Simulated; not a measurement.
Q: Np II, 92 electrons, occupied as [Rn] 5f2.5 6d0.5 7s1 7p2 (fractional occupations, a model configuration). Method: scalar-relativistic Kohn-Sham, BLYP, spin-unpolarised, spherical densities, point nucleus; computed with a radial shooting solver on a logarithmic mesh with Libxc functionals. Some entries of the table are withheld. Estimate them.

orbital,occ.,eigenvalue (hartree),r(max) (bohr),<r^2> (bohr^2)
1s,2,(1),0.007952,0.0002532
2s,2,-823.4621,0.04745,(2)
2p,6,-681.0923,0.04071,0.003405
3s,2,-209.2260,0.1344,0.02422
3p,6,-169.8394,0.1376,0.02611
3d,10,-136.3793,0.1125,0.02176
4s,2,-54.22883,0.2992,0.1116
4p,6,-41.37711,0.3205,0.1308
4d,10,-28.68595,0.3234,0.1425
4f,14,-15.30623,0.2803,0.1410
5s,2,-12.69725,0.6199,0.4747
5p,6,-8.69425,0.6895,0.6044
5d,10,-4.53667,0.7772,0.8329
6s,2,-2.43687,1.303,2.202
6p,6,-1.42470,1.541,3.248
5f,2.5,-0.77337,0.9969,1.940
6d,0.5,-0.48861,2.089,7.032
7s,1,-0.47700,3.000,(3)
7p,2,-0.27905,3.862,20.71

A: 
(1) 1s eigenvalue (hartree): -4382.691
(2) 2s <r^2> (bohr^2): 0.003780
(3) 7s <r^2> (bohr^2): 12.25

Time and hardware: the run behind this took 0.27 s on one thread (processor not recorded).
